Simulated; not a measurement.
`B[SiH2][SiH](N)F` + `BCBr` → `B[SiH2]CBr` + `B[SiH](N)F`  (redistribution)

Computed with an electronic-structure code on PBE0-D4/def2-TZVP structures; ΔE is electronic, products minus reactants. CBS: MP2 limit from def2 TZ/QZ plus the TZ coupled-cluster correction, frozen cores. For Br outer-core shells are correlated without core-valence functions, which leaves a few kJ/mol of doubt a bond. Scalar relativity is left out up to krypton. One conformer a species, not always the lowest. Close contacts that the SMILES don't draw, and that count in the energies: Br···B 2.32 Å in `BCBr`.

`B[SiH2][SiH](N)F`:

```xyz
12

B     1.473    0.909   -1.177
Si    0.228   -0.633   -1.306
Si   -0.514   -0.781    0.926
N    -1.253    0.689    1.347
F     0.780   -1.144    1.813
H     1.046    2.027   -1.160
H     2.644    0.758   -0.995
H    -0.978   -0.389   -2.145
H     0.849   -1.930   -1.689
H    -1.493   -1.860    1.207
H    -1.883    0.771    2.128
H    -0.898    1.583    1.051
```

`BCBr`:

```xyz
7

B     0.496   -0.700   -0.071
C    -0.178    0.633    0.357
Br   -1.300    0.203   -1.226
H     1.427   -0.669   -0.817
H     0.112   -1.726    0.403
H     0.293    1.589    0.147
H    -0.851    0.669    1.208
```

`B[SiH2]CBr`:

```xyz
10

B     1.170    1.380   -0.672
Si    0.165   -0.358   -0.547
C    -0.910   -0.493    0.995
Br   -1.843   -2.201    1.039
H     1.105    2.244    0.152
H     1.878    1.576   -1.617
H    -0.706   -0.505   -1.747
H     1.143   -1.483   -0.543
H    -0.324   -0.438    1.911
H    -1.679    0.279    1.030
```

`B[SiH](N)F`:

Z-matrix (Å, degrees):
```
Si
N 1 1.703
F 1 1.613 2 114.6
B 1 2.005 2 106.3 3 117.9
H 1 1.484 2 105.9 3 -115.4
H 2 1.006 1 122.8 3 86.5
H 2 1.006 1 122.2 3 -72.9
H 4 1.195 1 123.8 2 123.8
H 4 1.198 1 119.3 2 -54.0
```

```
             level  ΔE (kJ/mol)
CCSD(T)/def2-TZVPP         56.8
      HF/CBS(def2)         25.3
```

Problem. What does CCSD(T)/CBS give? (Best estimate.)

Solution. Computed: +56.6 kJ/mol. The listed levels differ from it by 0.2, -31.3 kJ/mol.

Largest T1 diagnostic among the species: 0.014.

In def2-TZVPP, CCSD(T) changes the Hartree–Fock value by +31.1 kJ/mol (the triples alone add +6.6 kJ/mol) and MP2 changes it by +33.1 kJ/mol. From PBE to PBE0 (25 % exact exchange), in def2-TZVPP and without D4, ΔE moves by −7.3 kJ/mol.

CCSD(T)/CBS has its own doubt, a few kJ/mol and more with outer-core shells, so smaller differences from it don't rank the levels.

Wall times of runs on species here (7 to 12 atoms): PBE0-D4/def2-TZVPP single point (4 runs), 1 to 5.5 s each; PBE0-D4/def2-TZVP relaxation (4 runs), 7.5 to 64 s each; PBE0-D4/def2-TZVP vibrational analysis (3 runs), 34 s to 4.3 min each; CCSD(T)/def2-TZVPP single point (4 runs), 14 s to 3.7 min each. They ran on 2 to 4 threads of various AMD EPYC, Arm Neoverse and Intel Xeon processors. The hosts were shared, and the program was a development build.
